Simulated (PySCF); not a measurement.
## `c1c[n-]c(C2CC2)n1`: 4 charge schemes on one density

C6H7N2 (charge -1).
Z-matrix (Å and degrees, GFN2-xTB geometry), rows numbered from 1:
```
C 
C   1  1.3749
N   2  1.3582  1  109.17
C   3  1.3411  2  103.03  1    -0.09
C   4  1.4743  3  121.23  2  -179.99
C   5  1.5057  4  120.62  3   136.77
C   6  1.4979  5   60.01  4   109.57
N   4  1.3407  3  115.52  2     0.08
H   1  1.0828  2  129.39  3  -179.71
H   2  1.0827  1  129.45  3  -179.98
H   5  1.0858  4  112.61  3    -7.58
H   6  1.0839  5  119.13  7   108.06
H   6  1.0793  5  117.09  7  -107.50
H   7  1.0838  5  119.21  6  -108.23
H   7  1.0790  5  116.47  6   107.59
```

Density: PBE0/pcSseg-1 (PySCF); schemes: Mulliken, IAO, Hirshfeld and ESP-fitted. Geometry: GFN2-xTB, one conformer, isolated ion. The pcSseg-1 basis has no diffuse functions, a weakness for an anion.

Do the Mulliken, IAO, Hirshfeld and ESP-fitted schemes agree on where the charge is highest?

The schemes don't all agree: Mulliken C4 (+0.274); IAO H15 (+0.151); Hirshfeld H13 (+0.029); ESP-fitted C4 (+0.753).

Do the Mulliken, IAO, Hirshfeld and ESP-fitted schemes agree on where the charge is lowest?

The schemes don't all agree: Mulliken N8 (-0.513); IAO N8 (-0.459); Hirshfeld N3 (-0.303); ESP-fitted N3 (-0.815).

Give the atomic charges in each scheme.

In e:

| atom | environment | Mulliken | IAO | Hirshfeld | ESP-fitted |
| --- | --- | --- | --- | --- | --- |
| C1 | aromatic CH next to a ring nitrogen | -0.058 | -0.175 | -0.129 | -0.376 |
| C2 | aromatic CH next to a ring nitrogen | -0.063 | -0.181 | -0.132 | +0.088 |
| N3 | two-coordinate ring nitrogen | -0.497 | -0.446 | -0.303 | -0.815 |
| C4 | substituted aromatic carbon | +0.274 | +0.131 | +0.016 | +0.753 |
| C5 | benzylic-type carbon | -0.211 | -0.126 | -0.055 | -0.273 |
| C6 | three-membered-ring carbon | -0.198 | -0.307 | -0.114 | -0.294 |
| C7 | three-membered-ring carbon | -0.186 | -0.306 | -0.114 | -0.290 |
| N8 | ring nitrogen | -0.513 | -0.459 | -0.287 | -0.522 |
| H9 | aromatic hydrogen | -0.006 | +0.102 | -0.003 | +0.139 |
| H10 | aromatic hydrogen | -0.007 | +0.101 | -0.004 | +0.048 |
| H11 | methine hydrogen | +0.068 | +0.136 | +0.027 | +0.129 |
| H12 | methylene hydrogen | +0.081 | +0.116 | +0.019 | +0.111 |
| H13 | methylene hydrogen | +0.115 | +0.146 | +0.029 | +0.104 |
| H14 | methylene hydrogen | +0.082 | +0.116 | +0.020 | +0.116 |
| H15 | methylene hydrogen | +0.119 | +0.151 | +0.028 | +0.082 |

Mean size of the charges over all atoms: ESP-fitted 0.276 e, IAO 0.200 e, Mulliken 0.165 e, Hirshfeld 0.085 e. Each set sums to the total charge, -1, to within 0.001 e. The Mulliken scheme counts on each atom the diagonal of the density matrix times the overlap matrix over that atom's basis functions. The Hirshfeld scheme weights the molecular density at each point by an atom's share of the summed free-atom densities.

How many electrons does the IAO scheme count on C4?

Z − q = 6 − (+0.131) = 5.869.

How closely do the schemes follow one another over all atoms?

Correlation coefficient and root-mean-square difference: IAO with Hirshfeld 0.95, 0.123 e; Mulliken with Hirshfeld 0.92, 0.123 e; Mulliken with IAO 0.92, 0.089 e; Mulliken with ESP-fitted 0.91, 0.184 e; IAO with ESP-fitted 0.83, 0.212 e; Hirshfeld with ESP-fitted 0.82, 0.276 e.

Time and hardware: the PBE0/pcSseg-1 NMR shielding run behind this (15 atoms in its input) needed 23 s on one thread of Arm Neoverse V2, with a peak memory of 0.77 GiB. The host was shared with other jobs.
